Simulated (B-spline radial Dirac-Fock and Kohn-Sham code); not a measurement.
# Scattering functions of Po⁴⁵⁺

System: Po⁴⁵⁺, [Kr] 4d3.

Input of the calculation (task.json; shells as n, l, electrons):

```json
{"items": [{
  "Z": 84,
  "q": 45,
  "cfg": [[1, 0, 2], [2, 0, 2], [2, 1, 6], [3, 0, 2], [3, 1, 6], [3, 2, 10], [4, 0, 2], [4, 1, 6], [4, 2, 3]],
  "A": 209,
  "rrms": 5.5628,
  "do": ["scatter"],
  "s": [0.0, 0.07, 0.08, 0.09, 0.11, 0.13, 0.16, 0.19, 0.22, 0.26, 0.31, 0.37, 0.43, 0.51, 0.61, 0.72, 0.85, 1.01, 1.19, 1.41, 1.68, 1.98, 2.35],
  "pz": [0, 0.1, 0.2, 0.3, 0.4, 0.5, 0.6, 0.8, 1.0, 1.2, 1.4, 1.6, 1.8, 2.0, 2.5, 3.0, 4.0, 5.0, 7.0, 10.0, 15.0, 20.0, 30.0, 40.0, 60.0, 100.0],
  "hv_scatter": [1000, 2000, 5000, 8047.8, 10000, 100000, 200000, 1000000]
}]}
```

Run with: `python xray_run.py task.json out`

The computed values come from an atomic code on a B-spline grid: relativistic Hartree-Fock (Dirac-Fock) wave functions, averaged over the configuration. f₀ is the Fourier transform of the spherical electron density, S the Waller-Hartree incoherent function, and s = sin θ/λ. The electron scattering factor follows from the Mott-Bethe formula f_e = 0.023934 Å⁻¹·(Z − f₀)/s².

| s (Å⁻¹) | f₀ | S | f_e (Å) |
| --- | --- | --- | --- |
| 0 | 39.000 | 0.000 | – |
| 0.07 | 38.925 | 0.068 | 220.168 |
| 0.08 | 38.902 | 0.089 | 168.652 |
| 0.09 | 38.876 | 0.113 | 133.332 |
| 0.11 | 38.816 | 0.168 | 89.376 |
| 0.13 | 38.743 | 0.234 | 64.094 |
| 0.16 | 38.611 | 0.352 | 42.435 |
| 0.19 | 38.454 | 0.494 | 30.197 |
| 0.22 | 38.271 | 0.658 | 22.613 |
| 0.26 | 37.989 | 0.909 | 16.290 |
| 0.31 | 37.576 | 1.273 | 11.562 |
| 0.37 | 36.999 | 1.774 | 8.217 |
| 0.43 | 36.340 | 2.336 | 6.169 |
| 0.51 | 35.350 | 3.162 | 4.477 |
| 0.61 | 33.965 | 4.284 | 3.218 |
| 0.72 | 32.305 | 5.582 | 2.387 |
| 0.85 | 30.241 | 7.138 | 1.781 |
| 1.01 | 27.678 | 9.011 | 1.321 |
| 1.19 | 24.930 | 11.003 | 0.998 |
| 1.41 | 21.948 | 13.237 | 0.747 |
| 1.68 | 18.968 | 15.677 | 0.551 |
| 1.98 | 16.443 | 18.004 | 0.412 |
| 2.35 | 14.083 | 20.377 | 0.303 |

f₀ starts at the number of electrons, 39, and has fallen to half at s ≈ 1.63 Å⁻¹. The sum of ⟨r²⟩ over the electrons is 2.077 bohr². For an ion f_e diverges as s goes to zero, because of the net charge.
